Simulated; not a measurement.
Results of a calculation; reference values are marked as such.
All-electron atom: Cm3+ in [Xe] 4f14 5d10 5f7 6s1.75 6p6 7s0.25 (fractional occupations, a model configuration). Level of theory: scalar-relativistic Kohn-Sham, Wu-Cohen GGA, spin-polarised, spherical densities, point nucleus; open shells are filled with parallel spins first (spin-orbit coupling, left out, can overturn this in heavy ions) (a radial shooting solver on a logarithmic mesh with Libxc functionals).

Normalised radial functions P(r) = r R(r), r in bohr:

r,5d down
0.001334,0.0001
0.001823,0.0002
0.002491,0.0004
0.003403,0.0008
0.004649,0.0019
0.006351,0.0043
0.008676,0.0094
0.01185,0.0205
0.01606,0.0425
0.02195,0.0859
0.02998,0.1627
0.04096,0.2814
0.05596,0.4256
0.07644,0.5230
0.1044,0.4361
0.1427,0.0538
0.1949,-0.4936
0.2663,-0.7373
0.3638,-0.2579
0.497,0.6910
0.679,1.2877
0.9276,1.1034
1.267,0.5553
1.731,0.1670
2.365,0.0276
3.231,0.0021
4.414,0.0001
6.03,0.0000
8.238,0.0000

5d down: eigenvalue -143.84 eV, 2 radial nodes at r = 0.147, 0.398 bohr, <r> = 0.803 bohr, 90 % of the charge inside 1.17 bohr.

Timing: the calculation behind this took 0.31 s of wall time on one thread (processor not recorded).
